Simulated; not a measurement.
Reactions of CH$_{6}$O$_{3}$Si (`O[SiH2]C(O)O`).

Program: an electronic-structure code. Geometries: PBE0-D4/def2-TZVP. ΔE: electronic, gas phase. CCSD(T)/CBS adds triple-zeta CCSD(T) − MP2 to the extrapolated MP2 energy (def2 sets, frozen cores). This one scheme is used for every species. One conformer a species, not always the lowest. Close contacts that the SMILES don't draw, and that count in the energies: H···B 1.34 Å in `BB[SiH2]O`.

(1) Order these by ΔE at CCSD(T)/CBS, lowest first. (Best estimate.)
A. `O[SiH2]C(O)O` + `CO[SiH2]N` → `CO[SiH2]N[SiH2]O` + `OCO`
B. `O[SiH2]C(O)O` + `C=O` → `O=CC(O)[SiH2]O` + H₂O
C. `O[SiH2]C(O)O` + `O[SiH](F)F` → `O[SiH2]O[SiH](F)F` + `OCO`
D. `O[SiH2]C(O)O` + SiH₄ → `OC(O)[SiH2][SiH3]` + H₂O
E. `O[SiH2]C(O)O` + `BB` → `BB[SiH2]O` + `OCO`
F. `O[SiH2]C(O)O` → `OC(O)O` + `[SiH2]`
G. `O[SiH2]C(O)O` + `BO` → `BOC(O)O` + silanol
H. `O[SiH2]C(O)O` → `OC(O)(O)[SiH3]`

Largest T1 diagnostic: 0.015, for `C=O`.

Results:

(1) C (-35.8 kcal/mol), A (-23.0 kcal/mol), B (-18.3 kcal/mol), E (-7.7 kcal/mol), G (+3.4 kcal/mol), D (+21.9 kcal/mol), H (+30.3 kcal/mol), F (+78.9 kcal/mol).

Wall-clock times of runs on species here: PBE0-D4/def2-TZVP vibrational analysis (10 runs), 0.8 s to 1.9 min each. They ran on 2 threads of Arm Neoverse V1 or Arm Neoverse V2 (where recorded). Some shared hosts; development build.
